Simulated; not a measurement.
Vertical ionisation energy (eV) of eight silicon and germanium compounds: PBE beside PBE0, computed with an electronic-structure code for isolated molecules in the bases named; differences from unrounded values. The eight are the first of their class met in an unordered collection, after screening for sound electronic states; none was chosen by its value. Functionals give these values as differences of separate SCF runs (ΔSCF), EOM-CCSD as a root; each molecule has one DFT geometry for both levels.

```
molecule                                                  basis   PBE0    PBE  difference
---------------------------------------------------  ----------  -----  -----  ----------
CH3FO3Si, SMILES O(C=O)[Si@H](F)O                    def2-TZVPD  11.36  10.95       -0.40
Si(F)(Br)(Me)(OH) (CH4BrFOSi), SMILES C[Si](O)(F)Br   def2-SVPD  11.04  10.62       -0.42
Si(Cl)3(SeH) (Cl3HSeSi), SMILES Cl[Si]([SeH])(Cl)Cl   def2-SVPD   9.88   9.60       -0.27
C4H10Si2, SMILES C(=C)[SiH2]/C=C/[SiH3]               def2-SVPD   9.47   9.14       -0.34
C₂H₈FNSi₂, SMILES C=C[Si@@H](F)N[SiH3]                def2-SVPD   9.83   9.43       -0.40
BF2H3O2Si, SMILES [SiH](F)(F)B(O)O                    def2-SVPD  11.02  10.55       -0.48
ClGe₂H₅, SMILES [Cl][GeH2][GeH3]                      def2-SVPD  10.10   9.79       -0.31
CH4Cl2OSi, SMILES CO[SiH](Cl)Cl                       def2-SVPD  11.00  10.44       -0.56
```

PBE lies below PBE0 in 8 and above it in 0 of the eight; the mean signed difference is -0.40 and the largest -0.56 eV.
